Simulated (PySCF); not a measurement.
H4MgO2Si (SMILES [OH][Mg][O][SiH3]), singlet, geometry from GFN2-xTB (such geometries of metal compounds can be far from the true shape), atoms displaced at random by about 0.03 Å a coordinate.

Input for PySCF:
```python
from pyscf import gto, scf

mol = gto.M(
    atom='''
Mg    1.195739   -0.195875    0.817829
O     1.088183    1.002693    1.964035
H     0.318991    1.607501    1.929998
O     0.000050   -0.526091   -0.499117
Si   -1.306361   -0.085767   -1.362383
H    -2.433614   -0.237468   -0.517140
H    -1.345384   -1.181158   -2.367056
H    -1.145611    1.190143   -1.873628
''',
    basis='6-31g',
    charge=0,
    spin=0,
    verbose=4,
)

mf = scf.RHF(mol)
mf.kernel()
g = mf.nuc_grad_method()
grad = g.kernel()
```

Q: What is the computed HOMO energy (HF/6-31G, gradient (PySCF))?

A: -10.69 eV

Q: Predict the nuclear repulsion energy from HF/6-31G, gradient.

A: 186.2844 Eh

Q: What is the computed Mulliken (on the basis functions themselves) charges in atom order (HF/6-31G, gradient)?

A: Mg1 1.50, O2 -1.15, H3 0.41, O4 -1.29, Si5 1.26, H6 -0.24, H7 -0.23, H8 -0.25

Q: Give the dipole moment at the level HF/6-31G, gradient.

A: 2.41 D

Q: Estimate the number of basis functions that HF/6-31G, gradient returns for this input.

A: 52

Q: Predict the total energy from HF/6-31G, gradient.

A: -640.527722 Ha
